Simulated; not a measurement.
All-electron atom: At LIV in [Ar] 3d10 4s2 4p2. Method: Dirac Kohn-Sham, BLYP, spin-unpolarised, spherical densities, finite nucleus; open shells fill j = l - 1/2 first; Fermi nuclear charge, rms radius 5.5391 fm; computed with a radial shooting solver on a logarithmic mesh with Libxc functionals.

Spin-orbit splittings of the eigenvalues, e(l+1/2) - e(l-1/2), with zeta = 2 splitting/(2l+1) and mean radii in bohr:

shell  occ.  splitting (eV)  zeta (eV)  <r> j=l-1/2  <r> j=l+1/2
2p        6            2610       1740      0.05186      0.06111
3p        6           612.4      408.3       0.1531       0.1688
3d       10           130.8      52.34       0.1458       0.1505
4p        2           209.1      139.4       0.3177       0.3399
4d        0           44.98      17.99       0.3253       0.3314

The calculation behind this took 0.09 s (wall time) on one thread (processor not recorded).
